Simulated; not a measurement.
## Telling isomers of CH4Cl2Si apart by their spectra

These gas-phase data were calculated for one isomer of CH4Cl2Si at B3LYP-D3(BJ)/def2-SVP (harmonic, unscaled wavenumbers; equilibrium rotational constants with average atomic masses):

| Quantity | Value |
| --- | --- |
| rotational constants | 15.35, 1.175, 1.114 GHz |
| all wavenumbers above 1500 cm⁻¹ | 3153, 3083, 2273, 2262 |
| dipole moment | 0.46 D (PBE0/def2-TZVPD) |

Candidates:

(1) `ClC[SiH2]Cl`, a singlet
(2) `C[SiH](Cl)Cl`, a singlet

Task: Which candidate do the data belong to?

Result: Candidate (1). 2 modes lie between 2000 and 2380 cm⁻¹, one for each Si–H bond, while (2) has 1.

The same quantities for all candidates:

```tsv
	rotational constants (GHz)	wavenumbers above 1500 cm⁻¹	dipole (D)	E above the lowest, B3LYP-D3(BJ)/def2-SVP (kcal/mol)
(1)	15.35, 1.175, 1.114	3153, 3083, 2273, 2262	0.46	41.7
(2)	4.252, 2.314, 1.64	3140, 3133, 3036, 2269	2.10	0.0
```

Each candidate is one conformer. Programs: an electronic-structure code.

Cost: 6 timed runs behind this (inputs of 8 atoms) took 29 s to 5 min of wall time each (median 47 s), on one thread of AMD EPYC (Zen 3). The hosts were shared, and the program was a development build.
